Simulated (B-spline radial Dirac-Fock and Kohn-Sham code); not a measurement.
Compton profile of Po⁸⁺

System: Po⁸⁺ in the configuration [Xe] 4f14 5d8.

Input file task.json (cfg lists n, l and occupation; rrms is the nuclear radius in fm):

```json
{"items": [{
  "Z": 84,
  "q": 8,
  "cfg": [[1, 0, 2], [2, 0, 2], [2, 1, 6], [3, 0, 2], [3, 1, 6], [3, 2, 10], [4, 0, 2], [4, 1, 6], [4, 2, 10], [4, 3, 14], [5, 0, 2], [5, 1, 6], [5, 2, 8]],
  "A": 209,
  "rrms": 5.5628,
  "do": ["scatter"],
  "s": [0.0, 0.05, 0.1, 0.15, 0.2, 0.25, 0.3, 0.35, 0.4, 0.45, 0.5, 0.6, 0.7, 0.8, 0.9, 1.0, 1.1, 1.2, 1.4, 1.6, 1.8, 2.0, 2.5, 3.0, 3.5, 4.0, 5.0, 6.0],
  "pz": [0, 0.1, 0.14, 0.21, 0.3, 0.42, 0.61, 0.87, 1.3, 1.8, 2.6, 3.7, 5.3, 7.6, 11.0, 16.0, 22.0, 32.0, 46.0, 66.0, 95.0],
  "hv_scatter": [1000, 5000, 8047.8, 17479.3, 20000, 30000, 100000, 500000]
}]}
```

Launch: `python xray_run.py task.json out`

Method: the impulse approximation on Dirac-Fock orbitals of the configuration average with a finite nucleus. Computed with a radial finite-basis atomic code. pz is in atomic units of momentum; subshell profiles are per electron, for a selection of subshells; open shells are spread over both j values by their weights.

| pz | J total | J 3p1/2 | J 4s1/2 | J 5d5/2 |
| --- | --- | --- | --- | --- |
| 0 | 6.424 | 0.0390 | 0.135 | 0.184 |
| 0.21 | 6.410 | 0.0390 | 0.134 | 0.184 |
| 0.3 | 6.396 | 0.0390 | 0.134 | 0.184 |
| 0.42 | 6.369 | 0.0390 | 0.133 | 0.184 |
| 0.61 | 6.305 | 0.0390 | 0.130 | 0.183 |
| 0.87 | 6.169 | 0.0390 | 0.125 | 0.182 |
| 1.3 | 5.794 | 0.0389 | 0.114 | 0.173 |
| 1.8 | 5.136 | 0.0389 | 0.0985 | 0.146 |
| 2.6 | 3.977 | 0.0388 | 0.0707 | 0.0796 |
| 3.7 | 2.984 | 0.0383 | 0.0386 | 0.0205 |
| 5.3 | 2.279 | 0.0364 | 0.0168 | 0.00580 |
| 7.6 | 1.472 | 0.0312 | 0.0136 | 0.00453 |
| 11 | 0.8038 | 0.0199 | 0.00817 | 0.00101 |
| 16 | 0.4127 | 0.00689 | 0.00164 | 0.000351 |
| 22 | 0.2139 | 0.00189 | 0.00128 | 0.000265 |
| 32 | 0.08767 | 0.00141 | 0.000416 | 6.85e-05 |
| 46 | 0.03313 | 0.000833 | 5.07e-05 | 8.37e-06 |
| 66 | 0.01197 | 0.000244 | 3.90e-05 | < 1e-6 |
| 95 | 0.004066 | 4.71e-05 | 2.01e-05 | < 1e-6 |

J(0) = 6.424. The 5d5/2 subshell gives the largest part, 14 %.

Mean momentum ⟨p⟩ by subshell (a.u.): 1s1/2 94.3, 2s1/2 33.6, 2p1/2 44.0, 2p3/2 37.2, 3s1/2 16.9, 3p1/2 20.1, 3p3/2 18.1, 3d3/2 21.7, 3d5/2 21.0, 4s1/2 8.86, 4p1/2 9.97, 4p3/2 9.10, 4d3/2 10.2, 4d5/2 9.87, 4f5/2 10.5, 4f7/2 10.4, 5s1/2 4.08, 5p1/2 4.38, 5p3/2 4.01, 5d3/2 4.00, 5d5/2 3.88.
